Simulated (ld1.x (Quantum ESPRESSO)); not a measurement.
Building the PAW potential for vanadium (PBEsol, scalar-relativistic).

- Element: vanadium (V)
- Generator: ld1.x (Quantum ESPRESSO) 7.5
- Type: PAW
- Functional: PBEsol
- Relativity: scalar-relativistic
- Frozen core: [Ar]
- Valence charge: 5
- Reference configuration: 3d4 4s1 4p0
- Partial waves: 4s (bound): rcut 2.80, rcutus 3.25 bohr; 4s channel at 0.55 Ry: rcut 2.80, rcutus 3.25 bohr; 4p (bound, empty): rcut 2.75, rcutus 3.60 bohr; 4p channel at 5.3 Ry: rcut 2.75, rcutus 3.60 bohr; 3d (bound): rcut 1.05, rcutus 1.20 bohr; 3d channel at 0.25 Ry: rcut 1.05, rcutus 1.20 bohr
- Local potential: all-electron potential smoothed inside 0.95 bohr (lloc = -1)
- Core correction: Bessel-smoothed model core, default radius (core density twice the valence density)
- Augmentation charge: BESSEL, radius 0.90 bohr

All-electron outer shells of the reference configuration (PBEsol, scalar-relativistic, ld1.x):

```csv
shell,level (eV),outermost node (bohr),outermost maximum (bohr)
3s,-66.37,0.38,0.82
3p,-40.43,0.35,0.85
4s,-3.88,1.18,2.90
3d,-2.44,–,0.92
4p,-1.02,1.33,4.01
```

Calculated quality:

```
Configuration tests                       : test run stopped at test 1 of 7 (negative rho)
Lowest eigenvalue of the overlap operator : -0.58 (s channel); it is negative, so in a basis up to 400 Ry S is not positive definite and the file is unfit for use
```

The ghost test of this file was not conclusive. Its overlap operator is not positive definite in a basis up to 400 Ry (lowest eigenvalue s -0.58, p -0.12), so the file is unfit for use: the generalised eigenproblem breaks down once the basis is large enough, and its test numbers describe a broken file.

Generation and tests took about 0.77 s on one core of a shared server CPU.
